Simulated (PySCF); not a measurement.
Intended: yttrium atom (Y), doublet (core potentials on Y), CAMB3LYP/def2-SVP (PySCF).

The PySCF input:
```python
from pyscf import gto, scf, dft

mol = gto.Mole()
mol.atom = '''
    Y     0.00000000    0.00000000    0.00000000
'''
mol.basis = 'def2-svp'
mol.ecp = {'Y': 'def2-svp'}
mol.spin = 1
mol.verbose = 4
mol.build()

mf = dft.UKS(mol)
mf.xc = 'camb3lyp'
mf.max_cycles = 200
mf.conv_tol = 1e-2
mf.kernel()
```

It wrote (shortened):

```
PySCF version 2.14.0

[INPUT] verbose = 4
[INPUT] num. atoms = 1
[INPUT] num. electrons = 11
[INPUT] charge = 0
[INPUT] spin (= nelec alpha-beta = 2S) = 1
[INPUT] symmetry False subgroup None
[INPUT] Mole.unit = angstrom
[INPUT] Symbol           X                Y                Z      unit          X                Y                Z       unit  Magmom
[INPUT]  1 Y      0.000000000000   0.000000000000   0.000000000000 AA    0.000000000000   0.000000000000   0.000000000000 Bohr   0.0

nuclear repulsion = 0
number of shells = 11
number of NR pGTOs = 57
number of NR cGTOs = 31
basis = def2-svp
ecp = {'Y': 'def2-svp'}

******** <class 'pyscf.dft.uks.UKS'> ********
method = UKS
initial guess = minao
damping factor = 0
level_shift factor = 0
DIIS = <class 'pyscf.scf.diis.CDIIS'>
diis_start_cycle = 1
diis_space = 8
diis_damp = 0
SCF conv_tol = 0.01
SCF conv_tol_grad = None
SCF max_cycles = 50
direct_scf = True
direct_scf_tol = 1e-13
number electrons alpha = 6  beta = 5
XC library pyscf.dft.libxc version 7.1.2
    S. Lehtola, C. Steigemann, M. J. T. Oliveira, and M. A. L. Marques,  SoftwareX 7, 1–5 (2018)
XC functionals = camb3lyp
    T. Yanai, D. P. Tew, and N. C. Handy,  Chem. Phys. Lett. 393, 51 (2004)
radial grids:
    Treutler-Ahlrichs [JCP 102, 346 (1995); DOI:10.1063/1.469408] (M4) radial grids

becke partition: Becke, JCP 88, 2547 (1988); DOI:10.1063/1.454033
pruning grids: <function nwchem_prune>
grids dens level: 3
symmetrized grids: False
atomic radii adjust function: <function treutler_atomic_radii_adjust>
small_rho_cutoff = 0
<class 'pyscf.dft.uks.UKS'> does not have attributes  max_cycles
Set gradient conv threshold to 0.1
tot grids = 21880
init E= -32.7981181691799

cycle= 1 E= -38.0766669583485  delta_E= -5.28  |g|= 0.356  |ddm|= 2.75
cycle= 2 E= -38.1646856594484  delta_E= -0.088  |g|= 0.119  |ddm|=  2.1
cycle= 3 E= -38.1724379488962  delta_E= -0.00775  |g|= 0.00617  |ddm|= 0.306
Extra cycle  E= -38.1726426325874  delta_E= -0.000205  |g|= 0.00351  |ddm|= 0.0556
converged SCF energy = -38.1726426325874  <S^2> = 0.7544947  2S+1 = 2.0044897
```

### Question
Find the mistake and give the fix.

### Answer
mf.max_cycles is no attribute (max_cycle is), and conv_tol is loose. The run ends without an error, but with the wrong result: -38.17264 Eh against -38.17302 Eh for the correct input (0.236 kcal/mol). Signs: <S^2> 0.75 in place of 0.78. Mend: drop both lines.
```diff
 mf.xc = 'camb3lyp'
-mf.max_cycles = 200
-mf.conv_tol = 1e-2
 mf.kernel()
```
